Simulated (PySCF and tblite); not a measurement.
The numbers below are computed, except where a source is named.
C₆H₅FO, numbered as in [OH:1][c:2]1[cH:3][cH:4][cH:5][cH:6][c:7]1[F:8]. The same 2 conformers on PBE0-D3(BJ)/def2-SVP geometries, with only the solvent of the single-point energies changed (functional PBE0, basis set def2-TZVP, D3(BJ) where defined; PySCF).

Torsions listed: H1–O1–C2–C3.

| conformer | shape | symmetry | dipole D |
| --- | --- | --- | --- |
| 1 | 180° | Cs | 0.65 |
| 2 | 0° | Cs | 2.52 |

Energies (kcal/mol) above conformer 1 and its weight at 298.15 K (thermal terms from GFN2-xTB):

```tsv
solvent	E(2) − E(1)	weight of 1 (%)	dipole of 1 (D)	of 2
gas phase	2.60	99	0.65	2.52
cyclohexane	1.82	95	0.74	2.83
chloroform	1.09	85	0.81	3.10
acetone	?	?	?	?
water	0.32	60	0.88	3.39
```

Problem. What does acetone give?

Solution. E(2) − E(1) = 0.49 kcal/mol, weight of conformer 1 67 %, dipoles 0.86 and 3.33 D.

Problem. How much does the choice of solvent matter?

Solution. The widest range is that of E(2) − E(1), which runs from 0.32 (water) to 2.60 kcal/mol (gas phase), a spread of 2.27, against RT = 0.59. From gas phase to water conformer 2 gains, the one with the larger dipole, as a polar medium favours it.

Timing: 5 timed runs behind this (inputs of 13 atoms) took 59 to 62 s of wall time each (median 60 s), on one thread of Arm Neoverse V2. The hosts were shared with other jobs.
